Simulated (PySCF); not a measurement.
A homologous series of growing length: silicon-germanium chain methyl/methyl. All species are isolated molecules in the gas phase. One relaxed conformer stands for each flexible species; it need not be the lowest. Strings in code marks are SMILES.

These are PBE-D3(BJ)/def2-TZVP // B3LYP-D3(BJ)/def2-SVP in PySCF values and carry that method's errors. Excitations are Tamm–Dancoff values on a coarser integration grid. The basis has no diffuse functions, so Rydberg states are missing or too high.

```tsv
species	HOMO (eV)	S1 excitation (TDA) (eV)	S1–T1 gap (TDA) (eV)
n = 1 (`C[SiH2][GeH2][CH3]` (C–Si–Ge–C torsion 179°))	-6.55	6.22	0.62
n = 2 (`C[SiH2][GeH2][SiH2][GeH2][CH3]`)	?	?	0.84
n = 3 (`C[SiH2][GeH2][SiH2][GeH2][SiH2][GeH2][CH3]`)	-6.06	5.14	?
n = 4 (`C[SiH2][GeH2][SiH2][GeH2][SiH2][GeH2][SiH2][GeH2][CH3]`)	-5.95	4.69	0.63
```

Problem. Complete the blanks.

Solution. 
- n = 2 (`C[SiH2][GeH2][SiH2][GeH2][CH3]`), HOMO (eV): -6.24
- n = 2 (`C[SiH2][GeH2][SiH2][GeH2][CH3]`), S1 excitation (TDA) (eV): 5.79
- n = 3 (`C[SiH2][GeH2][SiH2][GeH2][SiH2][GeH2][CH3]`), S1–T1 gap (TDA) (eV): 0.77
